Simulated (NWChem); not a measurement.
```
              SMILES   formula       geometry optimised at
-  -----------------  --------  --------------------------
A         O=C[SiH2]C   C2H6OSi               PBE0/def2-SVP
B        [SiH3][SeH]    SiH4Se               PBE0/def2-SVP
C  O1[SiH2]OC[SiH2]1  CH6O2Si2  B3LYP/6-31G* (spherical d)
D       C#C[SiH2]C=O   C3H4OSi               PBE0/def2-SVP
```

Q: Rank by dipole moment, lowest first, as NWChem gives it at PBE/def2-SVP. Flexible species stand in one conformer each, which need not be the lowest.

A: B (0.86 D), C (1.22 D), A (1.54 D), D (2.18 D)
